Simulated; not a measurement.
The same ligand exchange along the group B, Al, Ga, In.

Gas-phase electronic energies from the program, PBE0-D4/def2-TZVP geometries. CCSD(T)/CBS adds triple-zeta CCSD(T) − MP2 to the extrapolated MP2 energy (def2 sets, frozen cores). This one scheme is used for every species. Elements past krypton have def2 core potentials. For Ga, In outer-core shells are correlated without core-valence functions, which leaves a few kJ/mol of doubt a bond. Scalar relativity is left out up to krypton.

**Question.** Order these by ΔE at CCSD(T)/CBS, lowest first. (An estimate is asked.)
A. `BN(C)C` + H₂S → `BS` + dimethylamine
B. `C[N](C)[InH2]` + H₂S → `[SH][InH2]` + dimethylamine
C. `C[N](C)[AlH2]` + H₂S → `[AlH2][SH]` + dimethylamine
D. `C[N](C)[GaH2]` + H₂S → `[SH][GaH2]` + dimethylamine

**Answer.** B (-75.5 kJ/mol), D (-43.3 kJ/mol), C (-23.5 kJ/mol), A (+64.7 kJ/mol).

Largest T1 diagnostic: 0.017, for `C[N](C)[InH2]`.

Wall times of runs on species here: PBE0-D4/def2-TZVP vibrational analysis (10 runs), 2.9 s to 5.2 min each. They ran on 2 to 4 threads of AMD EPYC 7R13 or Arm Neoverse V1 (where recorded). Some shared hosts; development build.
